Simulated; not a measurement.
Reactions of `C=C[SiH](O)[SiH2]O`.

Gas-phase electronic energies from the program, PBE0-D4/def2-TZVP geometries. CBS: MP2 limit from def2 TZ/QZ plus the TZ coupled-cluster correction, frozen cores. This one scheme is used for every species. DFT in def2-TZVPP. For Ga outer-core shells are correlated without core-valence functions, which leaves a few kJ/mol of doubt a bond. Scalar relativity is left out up to krypton. Each species was taken in one conformer, which may not be the lowest.

```
                                                                       reaction  B2PLYP (kJ/mol)  CCSD(T)/CBS(def2) (kJ/mol)
                     `C=C[SiH](O)[SiH2]O` + `FBS` → `O[SiH2]SBF` + `C=C[SiH2]O`              -83                         -82
          `C=C[SiH](O)[SiH2]O` + `O[SiH2]O` → `C=C[SiH](O)O[SiH2]O` + `O[SiH3]`             -152                        -151
`C=C[SiH](O)[SiH2]O` + `[NH2][GaH][OH]` → `[NH2][GaH][O][SiH2]O` + `C=C[SiH2]O`             -157                        -152
                       `C=C[SiH](O)[SiH2]O` + `BC` → `CB[SiH2]O` + `C=C[SiH2]O`                7                           9
           `C=C[SiH](O)[SiH2]O` + `O[SiH2]F` → `C=CO[SiH2]F` + `O[SiH2][SiH2]O`               64                          73
                   `C=C[SiH](O)[SiH2]O` + `N#CN` → `N#CN[SiH2]O` + `C=C[SiH2]O`              -94                         -89
   `C=C[SiH](O)[SiH2]O` + `O[Si](O)(O)S` → `O[SiH2]S[Si](O)(O)O` + `C=C[SiH2]O`              -95                         -98
             `C=C[SiH](O)[SiH2]O` + `[SiH3]S` → `C=CS[SiH3]` + `O[SiH2][SiH2]O`               41                          44
   `C=C[SiH](O)[SiH2]O` + `C=C[SiH](O)O` → `C=C[SiH](O)O[SiH2]O` + `C=C[SiH2]O`             -149                        -147
```

Largest T1 diagnostic: 0.014, for `[NH2][GaH][OH]`.

Wall-clock times of runs on species here (5 to 15 atoms): PBE0-D4/def2-TZVPP single point (21 runs), 0.65 to 6.5 s each on 2 to 4 threads, plus one NVIDIA H100 GPU for 3 of the runs; PBE0-D4/def2-TZVP vibrational analysis (15 runs), 12 s to 4 min each on 2 to 4 threads. They ran on various AMD EPYC, Arm Neoverse and Intel Xeon processors (where recorded). Some hosts and some GPUs were shared, and the program was a development build.
